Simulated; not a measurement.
Pm, 61 electrons, occupied as [Xe] 4f5 6s2. All-electron calculation, scalar-relativistic Kohn-Sham, PBE, spin-polarised, spherical densities, point nucleus; open shells are filled with parallel spins first (spin-orbit coupling, left out, can overturn this in heavy ions). Program: a radial shooting solver on a logarithmic mesh with Libxc functionals.

Local quantities along the radius. ELF = 1/(1 + alpha^2) is the electron localisation function; alpha = (tau - tau_W)/tau_unif compares the Pauli kinetic energy density with that of the uniform gas (summed over spins); -r V(r) is the screened charge that the Kohn-Sham potential of spin up presents (atomic units). tau is taken from the large components.

r (bohr)     ELF    alpha  -r V(r)
0.0008216  0.999  0.02380    60.78
0.001122   0.999  0.02398    60.67
0.001533   0.999  0.02490    60.53
0.002078   0.999  0.02678    60.34
0.002839   0.999  0.03025    60.07
0.003879   0.999  0.03627    59.71
0.005299   0.998  0.04693    59.23
0.007239   0.996  0.06698    58.58
0.00989    0.988   0.1083    57.73
0.0134     0.962   0.2001    56.64
0.01831    0.840   0.4358    55.21
0.02502    0.515   0.9699    53.38
0.03418    0.324    1.443    51.09
0.04669    0.492    1.016    48.33
0.06379    0.727   0.6126    45.01
0.08645    0.676   0.6919    41.19
0.1181     0.365    1.319    36.72
0.1613     0.481    1.039    31.89
0.2204     0.747   0.5819    26.88
0.3011     0.495    1.009    21.85
0.4114     0.259    1.693    17.00
0.5575     0.716   0.6304    12.70
0.7617     0.609   0.8016    8.811
1.041      0.308    1.498    5.882
1.422      0.558   0.8896    3.893
1.942      0.579   0.8520    2.492
2.632      0.172    2.191    1.569
3.596      0.218    1.897    1.077
4.912      0.887   0.3566   0.8319
6.711      0.983   0.1310   0.5392
9.169      0.971   0.1716   0.3648
12.53      0.671   0.7003   0.1516

On this mesh the ELF has minima near r = 0.034, 0.14, 0.35, 1.0, 3.1 bohr, which separate the shells, and maxima near 0.074 (0.74), 0.22 (0.75), 0.65 (0.73), 1.7 (0.64), 7.8 (0.98).

The run behind this took 0.3 s of wall time on one thread (processor not recorded).
